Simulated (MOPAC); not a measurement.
MOPAC input (PM7):

```
PM7 FORCE THERMO(298,298) PRECISE LET CHARGE=-1 GEO-OK AUX(PRECISION=9) THREADS=1
F3S

F     1.54004458 1   -0.58795202 1    0.03488627 1
S     0.19963460 1    0.33539077 1    0.04594598 1
F    -1.25090566 1    1.07372412 1    0.03166037 1
F    -0.64081642 1   -1.07660056 1   -0.14748557 1
```

From the last part of the output:

```
     F    4   0.575809   3.373005   0.575795   3.586957

          HEAT OF FORMATION =    -171.878909 KCALS/MOLE

          ZERO POINT ENERGY       3.886 KCAL/MOL

           NORMAL COORDINATE ANALYSIS (Total motion = 1 Angstrom)

   Root No.       1         2         3         4         5         6

                 1 A1      1 B1      1 B2      2 A1      2 B2      3 A1

                 242.0     269.9     324.5     455.2     709.5     717.3

           1   -0.0275    0.0000   -0.1078   -0.4134   -0.3125   -0.1028
           2    0.2838   -0.0000   -0.2129   -0.0370    0.0018    0.0019
           3   -0.0000   -0.3088    0.0000    0.0000   -0.0000   -0.0000
           4    0.0136   -0.0000   -0.1036   -0.0047    0.3707    0.0201
           5   -0.2039    0.0000   -0.0069    0.0700    0.0247   -0.3014
           6    0.0000    0.3420    0.0000   -0.0000    0.0000    0.0000
           7   -0.0105    0.0000   -0.1352    0.4147   -0.3094    0.1016
           8    0.2850   -0.0000    0.1967    0.0183   -0.0433    0.0156
           9   -0.0000   -0.3088   -0.0000    0.0000    0.0000   -0.0000
          10    0.0150   -0.0000    0.4179    0.0066   -0.0036   -0.0328
          11   -0.2248    0.0000    0.0279   -0.0995   -0.0002    0.4912
          12    0.0000    0.0405    0.0000    0.0000    0.0000   -0.0000

           MASS-WEIGHTED COORDINATE ANALYSIS (NORMAL COORDINATES)

   Root No.       1         2         3         4         5         6

                 1 A1      1 B1      1 B2      2 A1      2 B2      3 A1

                 242.0     269.9     324.5     455.2     709.5     717.3

           1   -0.0516    0.0000   -0.1945   -0.6863   -0.4775   -0.1591
           2    0.5328   -0.0000   -0.3839   -0.0614    0.0028    0.0030
           3   -0.0000   -0.4946    0.0000    0.0000   -0.0000   -0.0000
           4    0.0332   -0.0000   -0.2428   -0.0101    0.7359    0.0405
           5   -0.4970    0.0000   -0.0162    0.1511    0.0491   -0.6061
           6    0.0000    0.7117    0.0000   -0.0000    0.0000    0.0000
           7   -0.0196    0.0000   -0.2438    0.6884   -0.4729    0.1573
           8    0.5349   -0.0000    0.3546    0.0303   -0.0662    0.0241
           9   -0.0000   -0.4946   -0.0000    0.0000    0.0000   -0.0000
          10    0.0282   -0.0000    0.7536    0.0110   -0.0055   -0.0507
          11   -0.4220    0.0000    0.0503   -0.1651   -0.0004    0.7602
          12    0.0000    0.0648    0.0000    0.0000    0.0000   -0.0000

          DESCRIPTION OF VIBRATIONS

 VIBRATION          1    1A1         ATOM PAIR     ENERGY CONTRIBUTION    RADIAL
 FREQUENCY           241.99         F 1 -- S 2         +46.5% (111.2%)      0.7%
 TRANSITION DIPOLE   0.8359         S 2 -- F 3         +46.5% (111.2%)      0.7%
 TRAVEL (Ang.)       0.2211         S 2 -- F 4          +7.0% ( 43.1%)    100.0%
 REDUCED MASS        5.7006
 EFFECTIVE MASS     23.3233
 FORCE CONSTANT      0.1967

 VIBRATION          2    1B1         ATOM PAIR     ENERGY CONTRIBUTION    RADIAL
 FREQUENCY           269.90         F 1 -- S 2         +40.6% ( 75.1%)      0.0%
 TRANSITION DIPOLE   1.4606         S 2 -- F 3         +40.6% ( 75.1%)      0.0%
 TRAVEL (Ang.)       0.1543         S 2 -- F 4         +18.8% ( 51.1%)      0.0%
 REDUCED MASS       10.4983
 EFFECTIVE MASS     25.1884
 FORCE CONSTANT      0.4506

 VIBRATION          3    1B2         ATOM PAIR     ENERGY CONTRIBUTION    RADIAL
 FREQUENCY           324.54         S 2 -- F 4         +62.1% ( 74.7%)      0.0%
 TRANSITION DIPOLE   0.4358         S 2 -- F 3         +18.9% ( 41.3%)      1.7%
 TRAVEL (Ang.)       0.1654         F 1 -- S 2         +18.9% ( 41.3%)      1.7%
 REDUCED MASS        7.5976
 EFFECTIVE MASS     19.9387
 FORCE CONSTANT      0.4715

 VIBRATION          4    2A1         ATOM PAIR     ENERGY CONTRIBUTION    RADIAL
 FREQUENCY           455.23         S 2 -- F 3         +44.8% ( 72.3%)     91.0%
 TRANSITION DIPOLE   0.6544         F 1 -- S 2         +44.8% ( 72.3%)     91.0%
 TRAVEL (Ang.)       0.1312         S 2 -- F 4         +10.3% ( 34.7%)    100.0%
 REDUCED MASS        8.5986
 EFFECTIVE MASS     19.2984
 FORCE CONSTANT      1.0499

 VIBRATION          5    2B2         ATOM PAIR     ENERGY CONTRIBUTION    RADIAL
 FREQUENCY           709.46         F 1 -- S 2         +40.5% ( 80.5%)     99.9%
 TRANSITION DIPOLE   6.8273         S 2 -- F 3         +40.5% ( 80.5%)     99.9%
 TRAVEL (Ang.)       0.0911         S 2 -- F 4         +19.0% ( 55.0%)      0.0%
 REDUCED MASS       11.4600
 EFFECTIVE MASS     25.6925
 FORCE CONSTANT      3.3985

 VIBRATION          6    3A1         ATOM PAIR     ENERGY CONTRIBUTION    RADIAL
 FREQUENCY           717.30         S 2 -- F 4         +72.7% ( 95.9%)    100.0%
 TRANSITION DIPOLE   2.5521         F 1 -- S 2         +13.6% ( 41.5%)      9.7%
 TRAVEL (Ang.)       0.0933         S 2 -- F 3         +13.6% ( 41.5%)      9.7%
 REDUCED MASS       10.7884
 EFFECTIVE MASS     23.4452
 FORCE CONSTANT      3.2705

      SYMMETRY NUMBER FOR POINT-GROUP C2v =  2

          SYSTEM IS A GROUND STATE

 F3S

          MOLECULE IS NOT LINEAR

          THERE ARE  6 GENUINE VIBRATIONS IN THIS SYSTEM
          THIS THERMODYNAMICS CALCULATION IS LIMITED TO
          MOLECULES WHICH HAVE NO INTERNAL ROTATIONS

                    CALCULATED THERMODYNAMIC PROPERTIES
                                          *
   TEMP. (K)   PARTITION FUNCTION   H.O.F.    ENTHALPY  HEAT CAPACITY ENTROPY
                                   KCAL/MOL   CAL/MOLE    CAL/K/MOL  CAL/K/MOL

 298.00  VIB.     0.3022D+01                  1141.8305     8.0854     6.0296
         ROT.     0.2781D+05                   888.2803     2.9808    23.3164
         INT.     0.8406D+05                  2030.1108    11.0662    29.3460
         TRA.     0.8125D+27                  1480.4672     4.9680    39.3703
         TOT.                     -171.879    3510.5780    16.0342    68.7162

   *: NOTE: HEATS OF FORMATION ARE RELATIVE TO THE
            ELEMENTS IN THEIR STANDARD STATE AT 298K
              (=  Standard Enthalpy of Formation).

            Hvib:  Zero-point energy is not included.
                   frequencies of less than zero cm-1 are not included.
            Hrot = (3/2)RT
            Htra = (3/2)RT + pV = (5/2)RT

            Heat capacity is Cp, not Cv

          For more information, see: HTTP://OpenMOPAC.net/Manual/thermochemistry.html

           FORCE CONSTANT IN CARTESIAN COORDINATES (Millidynes/A)

    ATOM   CHEMICAL       X               Y               Z
   NUMBER   SYMBOL  FORCE CONSTANT  FORCE CONSTANT  FORCE CONSTANT

      1       F        2.569718        0.368605        0.199272
      2       S        5.283097        3.955842        0.696578
      3       F        2.572240        0.366082        0.199272
      4       F        0.686155        3.510940        0.002685

 **********************
 *                    *
 * JOB ENDED NORMALLY *
 *                    *
 **********************
```

The dipole moment of an ion depends on the origin.
